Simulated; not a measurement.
Values are calculated unless marked as measured or tabulated.
Species: Fm4+. Configuration: [Rn] 5f8 7p2 (not the ground configuration).

Code: a radial shooting solver on a logarithmic mesh with Libxc functionals. Model: scalar-relativistic Kohn-Sham, PBE, spin-polarised, spherical densities, finite nucleus; open shells are filled with parallel spins first (spin-orbit coupling, left out, can overturn this in heavy ions); Fermi nuclear charge, rms radius 5.89 fm (estimated from 0.836 A^(1/3) + 0.57 fm).

Energy parts (eV):
part                       energy
total                  -943889.98
kinetic                1153296.30
electron-nucleus      -2422902.71
Hartree                 340618.92
exchange-correlation    -14902.49

Orbitals (lengths in bohr, moments of r in powers of bohr; <r^-3> diverges for s and p1/2; r(max) is where P^2 peaks):
| orbital | occ. | eigenvalue (eV) | <r^2> | r(max) | <r> | <r^-3> |
|---|---|---|---|---|---|---|
| 1s up | 1 | -142628.8 | 0.0002050 | 0.006920 | 0.01200 | - |
| 1s down | 1 | -142628.8 | 0.0002050 | 0.006920 | 0.01200 | - |
| 2s up | 1 | -27618.81 | 0.003027 | 0.04225 | 0.05032 | - |
| 2s down | 1 | -27618.76 | 0.003027 | 0.04225 | 0.05032 | - |
| 2p up | 3 | -22216.76 | 0.002844 | 0.03708 | 0.04811 | 68320 |
| 2p down | 3 | -22216.70 | 0.002844 | 0.03708 | 0.04811 | 68320 |
| 3s up | 1 | -7207.839 | 0.01943 | 0.1203 | 0.1301 | - |
| 3s down | 1 | -7206.803 | 0.01943 | 0.1203 | 0.1301 | - |
| 3p up | 3 | -5736.301 | 0.02161 | 0.1253 | 0.1364 | 17130 |
| 3p down | 3 | -5735.193 | 0.02161 | 0.1253 | 0.1364 | 17130 |
| 3d up | 5 | -4619.118 | 0.01815 | 0.1029 | 0.1247 | 1750 |
| 3d down | 5 | -4618.238 | 0.01814 | 0.1029 | 0.1246 | 1750 |
| 4s up | 1 | -1973.712 | 0.08805 | 0.2669 | 0.2794 | - |
| 4s down | 1 | -1973.050 | 0.08807 | 0.2669 | 0.2794 | - |
| 4p up | 3 | -1494.508 | 0.1054 | 0.2894 | 0.3047 | 4709 |
| 4p down | 3 | -1493.958 | 0.1053 | 0.2895 | 0.3047 | 4708 |
| 4d up | 5 | -1068.908 | 0.1139 | 0.2919 | 0.3148 | 445.7 |
| 4d down | 5 | -1068.287 | 0.1138 | 0.2919 | 0.3148 | 445.6 |
| 4f up | 7 | -638.8171 | 0.1077 | 0.2495 | 0.3046 | 102.9 |
| 4f down | 7 | -637.8249 | 0.1076 | 0.2496 | 0.3045 | 102.8 |
| 5s up | 1 | -508.1765 | 0.3585 | 0.5431 | 0.5664 | - |
| 5s down | 1 | -505.0774 | 0.3569 | 0.5423 | 0.5652 | - |
| 5p up | 3 | -354.2748 | 0.4611 | 0.6080 | 0.6413 | 1221 |
| 5p down | 3 | -350.3775 | 0.4591 | 0.6068 | 0.6397 | 1231 |
| 5d up | 5 | -207.6735 | 0.6121 | 0.6761 | 0.7351 | 98.51 |
| 5d down | 5 | -203.2396 | 0.6105 | 0.6743 | 0.7339 | 99.31 |
| 6s up | 1 | -122.4316 | 1.570 | 1.112 | 1.188 | - |
| 6s down | 1 | -118.7600 | 1.596 | 1.117 | 1.198 | - |
| 6p up | 3 | -81.7274 | 2.285 | 1.315 | 1.431 | 238.1 |
| 6p down | 3 | -79.0491 | 2.333 | 1.326 | 1.446 | 228.5 |
| 5f up | 7 | -71.4500 | 1.091 | 0.8006 | 0.9649 | 14.00 |
| 5f down | 1 | -67.0778 | 1.118 | 0.7992 | 0.9749 | 13.86 |
| 7p up | 2 | -31.0655 | 10.46 | 2.945 | 3.080 | 50.18 |
| 7p down | 0 | -28.6708 | 10.24 | 2.912 | 3.042 | 53.38 |

The highest occupied level is 7p up at -31.066 eV. The electron density at the nucleus is 1.368e+07 e/bohr^3 (large components only).

The calculation behind this took 0.44 s (wall time) on one thread (processor not recorded).
